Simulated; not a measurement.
The gradient vanishes at this geometry of C2H4FSi (charge -1) (point group Cs).

```xyz
8

C      0.2371    -0.6771    -0.3336
Si     1.9179    -0.7688     0.1664
F      2.1436     0.6390     1.0970
C     -0.8309     0.3628    -0.0541
H     -0.0888    -1.5176    -0.9520
H     -0.5571     1.3619    -0.4207
H     -1.0301     0.4884     1.0193
H     -1.7916     0.1115    -0.5223
```
Charge -1, spin multiplicity 1.

**Question.** A frequency calculation with B3LYP (VWN5)-D3(BJ)/def2-TZVPD, restricted follows. What does it show?

**Answer.** First-order saddle, 181i cm⁻¹. Harmonic wavenumbers (cm⁻¹): 181i, 141, 261, 430, 589, 641 (the lowest ones). The lowest imaginary mode moves mainly H7, H6, H8. Stepping along it and relaxing lowers the energy by 0.077 eV: the bonds are kept (that point against this one: another conformation, H–C–C–Si torsions 0/120° against 60/180°), and the point group is then Cs (minimum). The finite-difference Hessian keeps the D3 coordination weights fixed.
